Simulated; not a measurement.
Bk+, configuration [Rn] 5f9 7s1.

Calculated with a radial shooting solver on a logarithmic mesh with Libxc functionals: scalar-relativistic Kohn-Sham, LDA (Slater exchange, Perdew-Wang correlation), spin-polarised, spherical densities, finite nucleus; open shells are filled with parallel spins first (spin-orbit coupling, left out, can overturn this in heavy ions); Fermi nuclear charge, rms radius 5.82 fm (estimated from 0.836 A^(1/3) + 0.57 fm).

Energy parts (hartree):
part                       energy
total                 -32032.4866
kinetic                38508.6156
electron-nucleus      -81856.1512
Hartree                11819.5015
exchange-correlation    -504.4524

Orbitals (lengths in bohr, moments of r in powers of bohr; <r^-3> diverges for s and p1/2; r(90%) holds 90 % of the orbital's charge):
orbital  occ.  eigenvalue (hartree)  r(90%)  <r^-3>
1s up       1             -4849.768  0.0235       -
1s down     1             -4849.768  0.0235       -
2s up       1             -925.9486  0.0828       -
2s down     1             -925.9471  0.0828       -
2p up       3             -754.9226  0.0819   59640
2p down     3             -754.9213  0.0819   59640
3s up       1             -237.8883   0.201       -
3s down     1             -237.8668   0.201       -
3p up       3             -190.9908   0.213   14770
3p down     3             -190.9685   0.213   14770
3d up       5             -153.4146   0.200    1561
3d down     5             -153.3964   0.200    1561
4s up       1             -62.57274   0.420       -
4s down     1             -62.55675   0.420       -
4p up       3             -47.27804   0.460    3996
4p down     3             -47.26314   0.460    3996
4d up       5             -32.99322   0.487   388.9
4d down     5             -32.97682   0.487   388.9
4f up       7             -18.26438   0.495   88.89
4f down     7             -18.24167   0.495   88.90
5s up       1             -14.40802   0.848       -
5s down     1             -14.33897   0.846       -
5p up       3              -9.54537   0.966    1007
5p down     3              -9.45965   0.965    1013
5d up       5              -4.74100    1.15   81.32
5d down     5              -4.64161    1.15   81.86
6s up       1              -2.28371    1.89       -
6s down     1              -2.19169    1.90       -
6p up       3              -1.15062    2.43   152.6
6p down     3              -1.08007    2.46   147.1
5f up       7              -0.41707    1.99   8.896
7s up       1              -0.36425    5.11       -
7s down     0              -0.32660    5.30       -
5f down     2              -0.32112    2.08   8.660
6d up       0              -0.26700    4.61   4.304
6d down     0              -0.22529    4.89   3.866
7p up       0              -0.20141    6.95   14.73
7p down     0              -0.17611    7.44   12.42

The highest occupied level is 5f down at -8.738 eV. The configuration is held as typed, so some empty levels lie below it. The spin density at the nucleus is 249.8 e/bohr^3 (1s 0.8, 2s -3.2, 3s -14.4, 4s 10.4, 5s -56.0, 6s 44.7, 7s 267.5). For comparison, the ionisation energy in NIST's Atomic Spectra Database is 11.9 eV (semi-empirical). In exact Kohn-Sham theory the highest level is minus the ionisation energy, but local and semilocal functionals leave it too shallow, through self-interaction and a potential that decays too fast; potentials with the right tail come closer. The density falls to 0.001 e/bohr^3 at r = 4.43 bohr. The electron density at the nucleus is 1.05e+07 e/bohr^3 (large components only).

Run time: the calculation behind this took 0.29 s (wall time) on one thread (processor not recorded).
